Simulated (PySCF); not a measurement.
Al(H)(F)2(SH2) (AlF2H3S), SMILES S.[AlH]([F])[F] (of its parts, which are bonded in the computed structure), neutral, multiplicity 1.

Coordinates come from a TPSSh-D3(BJ)/def2-SVP optimisation.

Method: PySCF 2.14.0 with C-PCM-PBE0/def2-SVP.

The values are the electrostatic part of the solvation free energy, E(continuum) − E(gas) at the gas-phase geometry, in a cavity of scaled van der Waals radii (PySCF's table); cavitation and dispersion terms are not included. A continuum can't describe solvent molecules that bind to the metal. In vacuum the orbital gap is 8.41 eV. The dipole moment in vacuum is 3.69 D.

| solvent | ε | ΔG(elec) (kcal/mol) | dipole (D) | gap (eV) |
|---|---|---|---|---|
| water | 78.36 | -10.4 | 4.25 | 9.15 |
| methanol | 32.61 | -10.2 | 4.24 | 9.14 |
| diethylether | 4.24 | -7.9 | 4.11 | 8.99 |
